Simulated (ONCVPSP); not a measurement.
## berkelium: one change to an ONCV potential, before and after

ONCVPSP 4.0.1 input, shortened (lines: element, Z, core and valence counts, functional; n l f; lmax; l rc ep ncon nbas qcut; lloc lpopt rc5 dvloc0; l nproj debl; icmod fcfact rcfact), LDA (Perdew-Zunger), scalar-relativistic:

```
  Bk 97.00   13    4        3      upf
    1    0    2.00
    2    0    2.00
    2    1    6.00
    3    0    2.00
    3    1    6.00
    3    2   10.00
    4    0    2.00
    4    1    6.00
    4    2   10.00
    4    3   14.00
    5    0    2.00
    5    1    6.00
    5    2   10.00
    5    3    9.00
    6    0    2.00
    6    1    6.00
    7    0    2.00
    3
    0    2.25    0.00    4    8    4.30
    1    2.10    0.00    3    7    6.90
    2    2.35    0.15    4    8    3.70
    3    1.45    0.00    4    9   14.10
    4    4    1.05    0.00
    0    2    1.50
    1    2    2.70
    2    2    2.80
    3    2    2.60
    3    6.00    1.65
```

In the d channel the program set the typed energies aside and used 0.050, 2.850 Ha.

Change: s: qcut 5.8.

Cutoffs: the cutoffs (Ha) at which the residual kinetic energy of the hardest occupied pseudo-wave falls to 1 and 0.1 mHa per electron; they do not see the model core or the augmentation charge, which bear on the density cutoff. Errors are all-electron minus pseudo energies relative to the spin-unpolarised reference configuration.

Task: Predict the effect on cutoff, ghosts and configuration errors.

Result: The potential gets neither clearly harder nor softer (64 Ha and 74 Ha → 64 Ha and 74 Ha); both files keep a bound ghost (s); of the 4 tests that both files solve, the error grows in 0 and shrinks in 2 by more than 15 % and 0.3 meV (median size 13.0 → 11.6 meV).

```tsv
quantity	base	changed
cutoff, loose	64 Ha	64 Ha
cutoff, tight	74 Ha	74 Ha
loose cutoff by channel	s 7.2 Ha, p 15 Ha, f 64 Ha	s 11 Ha, p 15 Ha, f 64 Ha
bound ghosts	s	s
GHOST(+) flags under 300 eV	p at 69.6 eV, d at 134.7 eV	p at 69.6 eV, d at 134.7 eV
error for 5f9 6s2 6p6 7s1, meV [ΔE 6.79 eV]	-5.3	-5.3
error for 5f9 6s2 6p6 7s0, meV [ΔE 19.23 eV]	-16	-15
error for 5f8 6s2 6p6 7s0, meV [ΔE 44.08 eV]	-31	-16
error for 5f9 6s2 6p6 7s0 7p1, meV [ΔE 11.15 eV]	-10	-8.2
s: phases at 2.28 bohr within 0.05 rad from the reference energy up to (Ha; the scan ends near 5)	4.7	to the end of the scan
p: phases at 2.13 bohr within 0.05 rad from the reference energy up to (Ha; the scan ends near 5)	2.4	2.4
d: phases at 2.39 bohr within 0.05 rad from the reference energy up to (Ha; the scan ends near 5)	4.6	4.6
f: phases at 1.47 bohr within 0.05 rad from the reference energy up to (Ha; the scan ends near 5)	to the end of the scan	to the end of the scan
rms error of d²Exc/dni dnj with the model core, mHa	2.86	2.75
```

 A true bound ghost makes a file unfit for plane-wave use even where its test errors are small: the radial tests pick states by their node count and pass the ghost by.

Run times: of two timed runs behind this, the shorter took 4.7 s of wall time and the longer 4.8 s, on one thread (processor not recorded).
